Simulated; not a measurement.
Correlation energies from several functionals, in hartree. Species: No+ [Rn] 5f14 7s1; Kr3+ [Ar] 3d10 4s2 4p3; P [Ne] 3s2 3p3; In3+ [Kr] 4d10; K [Ar] 4s1. Calculated with a radial shooting solver on a logarithmic mesh with Libxc functionals: non-relativistic Kohn-Sham, PBE, spin-polarised, spherical densities, point nucleus. Every spin shell is full or empty, so the densities are truly spherical. Functionals are evaluated on that one density, not self-consistently.

\begin{tabular}{lrrrrr}
functional & No+ & Kr3+ & P & In3+ & K \\ \hline
PW92 & -10.936 & -3.0856 & -1.1127 & -4.5284 & -1.4889 \\
VWN5 & -10.978 & -3.1004 & -1.1184 & -4.5485 & -1.4958 \\
PZ & -10.949 & -3.0796 & -1.1079 & -4.5263 & -1.4864 \\
LYP & -5.6243 & -1.6224 & -0.56727 & -2.3859 & -0.78142 \\
PW91 & -7.0492 & -1.7747 & -0.57626 & -2.7256 & -0.79943 \\
OP (B88) & -5.5457 & -1.5618 & -0.54324 & -2.3332 & -0.75287 \\
revTPSS & -6.6330 & -1.6551 & -0.54490 & -2.5503 & -0.75114 \\
B95 & -8.2478 & -1.9797 & -0.60086 & -3.0798 & -0.85480 \\
\end{tabular}

Run times: 5 timed runs behind this took 0.32 to 0.8 s of wall time each (median 0.38 s), on one thread (processor not recorded).
